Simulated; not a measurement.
## Redistribution: C4H9Br + CH4S → C4H10S + CH3Br

Species: C4H9Br (1-bromobutane) `CCCCBr`, singlet; CH4S `CS`, singlet; C4H10S (1-butanethiol) `CCCCS`, singlet; CH3Br (bromomethane) `CBr`, singlet. The partners trade Br for SH; both sit on C, so the bond types are kept.

Shapes, held fixed at every level: PBE0-D4/def2-TZVP. Flexible molecules stand in one conformer, not always the lowest. Programs: an electronic-structure code. The zero-point and thermal change to 298 K, harmonic and unscaled (PBE0-D4/def2-TZVP), is 0.0 kJ/mol.

**What was measured.** Tabulated heats of formation (Active Thermochemical Tables, CRC Handbook of Chemistry and Physics): C4H9Br -107.1 (CRC); CH4S -22.9 (CRC); C4H10S -88.0 (CRC); CH3Br -36.4 (ATcT) kJ/mol, which give ΔH(298 K) = +5.6 kJ/mol.

```tsv
level	kind	ΔH (kJ/mol)	computed − measured
r2SCAN-D4/def2-TZVPP	meta-GGA	+4.5	-1.2
BHLYP-D4/def2-TZVPP	global hybrid	+4.1	-1.5
r2SCAN0-D4/def2-TZVPP	global hybrid	+4.1	-1.5
wB97X-V/def2-TZVPP	range-separated hybrid	+3.7	-1.9
B2PLYP/def2-TZVPP	double hybrid	+3.4	-2.2
CCSD/def2-SVP	coupled cluster or CI	+1.7	-3.9
CCSD/def2-TZVPP	coupled cluster or CI	+3.7	-1.9
CCSD(T)/def2-TZVPP	coupled cluster or CI	+3.8	-1.8
```

All levels lie within 4 kJ/mol, near the uncertainty of the heats themselves, so they can't be ranked here. The heats of C4H9Br come from older tables and can be uncertain by 10 kJ/mol or more. Relativity is left out for Br. Outer-core shells of Br are correlated, in sets that cover them unevenly.

Run times: 32 timed runs behind this (inputs of 5 to 15 atoms) took 0.2 s to 18 min of wall time each (median 5.1 s), on 2 to 4 threads of various AMD EPYC, Arm Neoverse and Intel Xeon processors (where recorded), plus one NVIDIA H100 GPU for 8 of the runs. Some hosts and some GPUs were shared, and the program was a development build.
